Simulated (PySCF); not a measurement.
pyrrole (C4H5N), singlet, at a GFN2-xTB geometry; CASSCF(10,9)/6-31G (PySCF).

A correct input:

Input for PySCF:
```python
from pyscf import gto, scf, mcscf
import numpy

mol = gto.Mole()
mol.atom = '''
    H     0.02331855   -0.00569419    2.12133513
    N     0.01225989   -0.00299376    1.11530690
    C    -0.00104268    1.10746771    0.33287593
    C     0.00829435   -1.10923850    0.32682311
    C    -0.01369937    0.70723215   -0.97433836
    C    -0.00776355   -0.70199109   -0.97818631
    H    -0.00054049    2.09153871    0.75876769
    H     0.01709616   -2.09558146    0.74733455
    H    -0.02586159    1.34596924   -1.83515419
    H    -0.01456440   -1.33609757   -1.84247771
'''
mol.basis = '6-31g'
mol.verbose = 4
mol.build()

mf = scf.RHF(mol)
mf.kernel()
mc = mcscf.CASSCF(mf, 9, 10)
mc.fix_spin_(ss=0.0)
mc.kernel()
occ = numpy.linalg.eigvalsh(mc.fcisolver.make_rdm1(mc.ci, mc.ncas, mc.nelecas))[::-1]
ss = mc.fcisolver.spin_square(mc.ci, mc.ncas, mc.nelecas)[0]
print('natural occupations', occ.round(4), ' <S^2>', round(ss, 4))
```

It converges to -208.83431 Eh.

Edit:
```diff
 mf.kernel()
-mc = mcscf.CASSCF(mf, 9, 10)
+mc = mcscf.CASSCF(mf, 56, 10)
 mc.fix_spin_(ss=0.0)
```

Question: Predict the outcome of the edited job.

Answer: The active space reaches past the basis. The run stops with an error: `AssertionError`.

Edit:
```diff
 mf.kernel()
-mc = mcscf.CASSCF(mf, 9, 10)
+mc = mcscf.CASSCF(mf, 9, 11)
 mc.fix_spin_(ss=0.0)
```

Question: Predict the outcome of the edited job.

Answer: The active electrons leave an odd number for the core. The run stops with an error: `AssertionError`.

Edit:
```diff
 mc.fix_spin_(ss=0.0)
+mc.max_cycle_macro = 1
 mc.kernel()
```

Question: What does the program do after this edit?

Answer: max_cycle_macro is too small. The run doesn't converge: `1-step CASSCF not converged,   1 macro ( 21 JK   4 micro) steps`.
